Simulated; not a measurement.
Pa II, configuration [Rn] 5f3 7s1 (not the ground configuration).

All-electron calculation, scalar-relativistic Kohn-Sham, PBE, spin-polarised, spherical densities, finite nucleus; open shells are filled with parallel spins first (spin-orbit coupling, left out, can overturn this in heavy ions); Fermi nuclear charge, rms radius 5.6995 fm. Program: a radial shooting solver on a logarithmic mesh with Libxc functionals.

Energy parts (eV):
part                       energy
total                  -739888.09
kinetic                 865181.35
electron-nucleus      -1868360.75
Hartree                 275879.17
exchange-correlation    -12587.87

Orbitals (lengths in bohr, moments of r in powers of bohr; r(max) is where P^2 peaks; r(90%) holds 90 % of the orbital's charge):
orbital  occ.  eigenvalue (eV)      <r^2>   <1/r>    r(max)  r(90%)
1s up       1        -112890.7  0.0002701   120.2  0.008291  0.0257
1s down     1        -112890.7  0.0002701   120.2  0.008291  0.0257
2s up       1        -21023.59   0.004041   28.33   0.04913  0.0910
2s down     1        -21023.59   0.004041   28.33   0.04913  0.0910
2p up       3        -17543.56   0.003591   23.82   0.04184  0.0885
2p down     3        -17543.56   0.003591   23.82   0.04184  0.0885
3s up       1        -5289.130    0.02588   10.46    0.1390   0.221
3s down     1        -5288.927    0.02588   10.46    0.1390   0.221
3p up       3        -4319.688    0.02762   9.182    0.1414   0.231
3p down     3        -4319.478    0.02762   9.182    0.1414   0.231
3d up       5        -3461.330    0.02299   8.530    0.1156   0.217
3d down     5        -3461.169    0.02299   8.530    0.1155   0.217
4s up       1        -1338.836     0.1199   4.558    0.3097   0.466
4s down     1        -1338.697     0.1199   4.558    0.3097   0.466
4p up       3        -1021.808     0.1395   4.023    0.3304   0.506
4p down     3        -1021.692     0.1395   4.023    0.3304   0.506
4d up       5        -696.8982     0.1526   3.633    0.3337   0.539
4d down     5        -696.7738     0.1526   3.633    0.3337   0.539
4f up       7        -350.7390     0.1539   3.287    0.2908   0.562
4f down     7        -350.5419     0.1538   3.287    0.2908   0.562
5s up       1        -296.3157     0.5212   2.041    0.6467   0.964
5s down     1        -295.6277     0.5199   2.045    0.6463   0.963
5p up       3        -199.2534     0.6641   1.762    0.7185    1.10
5p down     3        -198.2974     0.6617   1.766    0.7177    1.09
5d up       5         -95.7981     0.9420   1.451    0.8166    1.33
5d down     5         -94.5058     0.9373   1.455    0.8149    1.32
6s up       1         -49.6263      2.594  0.8619     1.391    2.17
6s down     1         -47.9833      2.604  0.8596     1.392    2.17
6p up       3         -26.9528      4.021  0.6815     1.669    2.73
6p down     3         -25.4756      4.047  0.6784     1.673    2.74
7s up       1          -8.9754      17.03  0.3207     3.467    5.61
7s down     0          -7.7197      16.94  0.3211     3.489    5.57
5f up       3          -6.3263      3.810  0.8123     1.134    2.91
5f down     0          -4.7772      3.958  0.8060     1.130    2.98

The highest occupied level is 5f up at -6.326 eV. The configuration is held as typed, so some empty levels lie below it. Summed over all electrons, <r^2> = 77.52 bohr^2, which gives a Langevin (diamagnetic) susceptibility term of -61.4 x 10^-6 cm^3/mol. The electron density at the nucleus is 6.298e+06 e/bohr^3 (large components only). The spin density at the nucleus is 146.3 e/bohr^3 (1s 0.5, 2s -0.3, 3s -4.3, 4s 4.3, 5s -21.2, 6s 9.0, 7s 158.2). Spin moment in Bohr magnetons: 4.

Time and hardware: the calculation behind this needed 0.36 s of wall time on one thread (processor not recorded).
